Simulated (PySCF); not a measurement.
## One molecule, a ladder of functionals, a line

Molecule: SMILES [SiH3]N[SiH2][GeH3], GeH₉NSi₂.

Structure with atom numbers: `[SiH3:1][NH:2][SiH2:3][GeH3:4]`. Each H is labelled by its parent atom.

GIAO shieldings (ppm, equivalent atoms averaged) in PySCF 2.14 on the PBE0-D3(BJ)/def2-SVP geometry, basis pcSseg-1, gas phase, non-relativistic:

```csv
functional,exact exchange (%),σ(Si3),σ(Si1),σ(Ge4)
BLYP,0,362.2,381.2,1599.4
BP86,0,370.7,385.9,1622.2
PBE,0,372.2,387.3,1628.3
B3LYP,20,376.5,392.8,1640.2
PBE0,25,389.8,401.9,1676.3
BHandHLYP,50,397.5,411.1,1698.6
HF,100,433.9,444.4,1789.5
```

(1) Fit each shielding as a line in the percentage of exact exchange.

(2) What does the line predict for mPW1PW91 (25 %), and what does the run give?

## Answers

(1) σ(Si3) = 368.1 + 0.65 x (rms 4.1 ppm); σ(Si1) = 384.2 + 0.59 x (rms 2.6 ppm); σ(Ge4) = 1617.0 + 1.72 x (rms 11.2 ppm). The functionals also differ in their semilocal parts, which the line can't hold; Hartree–Fock has no correlation at all.

(2) σ(Si3): 384.4 predicted, 387.9 computed; σ(Si1): 398.9 predicted, 400.2 computed; σ(Ge4): 1660.0 predicted, 1667.0 computed ppm.

Time and hardware: 8 timed runs behind this (inputs of 13 atoms) took 7.5 to 19 s of wall time each (median 13 s), on one thread of Arm Neoverse V1. For example: HF/pcSseg-1 NMR shielding, 7.5 s; BP86/pcSseg-1 NMR shielding, 19 s. Each time covers all that its run computed. The hosts were shared with other jobs.
